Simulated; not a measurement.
```yaml
crystal:
  periodic: [false, false, false]
  atoms:
    - {symbol: B, position_ang: [-2.538127, 2.018772, -1.603824]}
    - {symbol: B, position_ang: [-0.417596, 0.335273, -0.271006]}
    - {symbol: C, position_ang: [1.009086, -2.211929, 0.078523]}
    - {symbol: C, position_ang: [1.779212, 0.003182, 1.654867]}
    - {symbol: H, position_ang: [-2.105633, 3.205960, -3.484946]}
    - {symbol: H, position_ang: [-4.642091, 2.158167, -0.773786]}
    - {symbol: H, position_ang: [-0.014924, -3.751642, 0.967266]}
    - {symbol: H, position_ang: [2.241040, -2.818987, -1.445600]}
    - {symbol: H, position_ang: [3.551099, 0.948716, 1.235821]}
    - {symbol: H, position_ang: [1.295159, 0.015923, 3.648542]}
basis:
  gaussian: {orbitals: "6-31++G**", nuclear_model: gaussian}
hamiltonian: {xc: {name: r2SCAN0}}
output: {forces: true}
```

```sh
$ dft run in.yaml --threads 2 --pin off --events-out ev --progress --plain --max-ram 4352MiB
```

It prints (some lines left out):

```
Functional definition: r2SCAN0
990 factors; integrals over basis functions are off by at most 4.5e-4 eV
mean field evaluation 1: about -3481.2709 eV, gradient 1.9e1 eV
mean field evaluation 2: about -3390.6998 eV, gradient 1.3e2 eV
mean field evaluation 4: about -3482.0475 eV, gradient 1.8e1 eV
mean field evaluation 8: about -3483.7993 eV, gradient 6.4e-1 eV
mean field evaluation 16: about -3483.8033 eV, gradient 1.3e-3 eV
mean field -3483.80327611 eV, -128.0274089904 hartree, gradient 2.7e-5 eV, S^2 0.000000; 0 other end points of the search recorded, 0 dependent functions left out
reference -3483.80331235 eV, -128.0274103223 hartree; 14, 14 occupied and 98, 98 virtual orbitals, 990 factors
Total energy: -3483.80331235 eV, -128.0274103223 hartree
Atom 0 at    -2.538127     2.018772    -1.603824 Å, force    -0.910107     0.722020    -0.572625 eV/Å
Atom 1 at    -0.417596     0.335273    -0.271006 Å, force    -0.026203     0.020297    -0.016868 eV/Å
Atom 2 at     1.009086    -2.211929     0.078523 Å, force     0.055303    -1.725583    -0.615330 eV/Å
Atom 3 at     1.779212     0.003182     1.654867 Å, force     0.972145     0.908935     1.260365 eV/Å
Atom 4 at    -2.105633     3.205960    -3.484946 Å, force    -0.481280    -1.298617     2.061754 eV/Å
Atom 5 at    -4.642091     2.158167    -0.773786 Å, force     2.304144    -0.148020    -0.915460 eV/Å
Atom 6 at    -0.014924    -3.751642     0.967266 Å, force     1.743255     2.192100    -1.545775 eV/Å
Atom 7 at     2.241040    -2.818987    -1.445600 Å, force    -1.974288     0.655187     2.430333 eV/Å
Atom 8 at     3.551099     0.948716     1.235821 Å, force    -2.700163    -1.431697     0.944668 eV/Å
Atom 9 at     1.295159     0.015923     3.648542 Å, force     1.017194     0.105379    -3.031063 eV/Å
Dipole moment:     0.132128    -0.104810     0.083256 e Å
```

**Question.** What is wrong with this run?

**Answer.** The coordinates are in bohr but typed as ångström. The calculation finished and met its thresholds. The result belongs to that input, not to the molecule as meant.
